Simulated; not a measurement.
Kinetic energies: the exact non-interacting value of the Kohn-Sham orbitals and orbital-free approximations, as 100 (|E| - |E exact|)/|E exact|, negative where the magnitude is too small. Species: Be [He] 2s2; I42+ [Ne] 3s1; S15+ 1s1; Re2+ [Xe] 4f14 5d5; Rf4+ [Rn] 5f14. Calculated with a radial shooting solver on a logarithmic mesh with Libxc functionals: non-relativistic Kohn-Sham, exchange-only B88, spin-polarised, spherical densities, point nucleus. Every spin shell is full or empty, so the densities are truly spherical. Functionals are evaluated on that one density, not self-consistently.

exact (hartree): Be 14.5664; I42+ 5281.48; S15+ 127.957; Re2+ 15784.3; Rf4+ 34334.4
Thomas-Fermi: Be -10.23; I42+ -6.28; S15+ -8.26; Re2+ -4.75; Rf4+ -4.23
von Weizsacker: Be -6.41; I42+ -45.21; S15+ 0.00; Re2+ -63.79; Rf4+ -67.60
TF + vW: Be +83.36; I42+ +48.51; S15+ +91.74; Re2+ +31.46; Rf4+ +28.17
TF + vW/9: Be +0.17; I42+ -0.19; S15+ +2.85; Re2+ -0.73; Rf4+ -0.63
TF + vW/5: Be +8.49; I42+ +4.68; S15+ +11.74; Re2+ +2.49; Rf4+ +2.25
LC94: Be +0.13; I42+ +0.48; S15+ +2.34; Re2+ -0.02; Rf4+ +0.04
APBEK: Be +0.14; I42+ +0.56; S15+ +2.18; Re2+ +0.01; Rf4+ +0.06
revAPBEK: Be +0.96; I42+ +0.86; S15+ +3.07; Re2+ +0.16; Rf4+ +0.18
Perdew 92: Be +0.19; I42+ -0.18; S15+ +2.87; Re2+ -0.72; Rf4+ -0.62
Thakkar: Be +0.37; I42+ +0.12; S15+ +2.53; Re2+ -0.79; Rf4+ -0.84
Pearson: Be -4.16; I42+ -1.03; S15+ -2.24; Re2+ -0.89; Rf4+ -0.75
LKT: Be +54.37; I42+ +27.59; S15+ +62.74; Re2+ +16.29; Rf4+ +14.43
DePristo-Kress: Be -1.35; I42+ +0.44; S15+ +3.05; Re2+ -0.23; Rf4+ -0.19
Ernzerhof: Be +2.27; I42+ +0.48; S15+ +6.82; Re2+ -0.51; Rf4+ -0.45

Timing: 5 timed runs behind this took 0.07 to 0.47 s of wall time each (median 0.15 s), on one thread (processor not recorded).
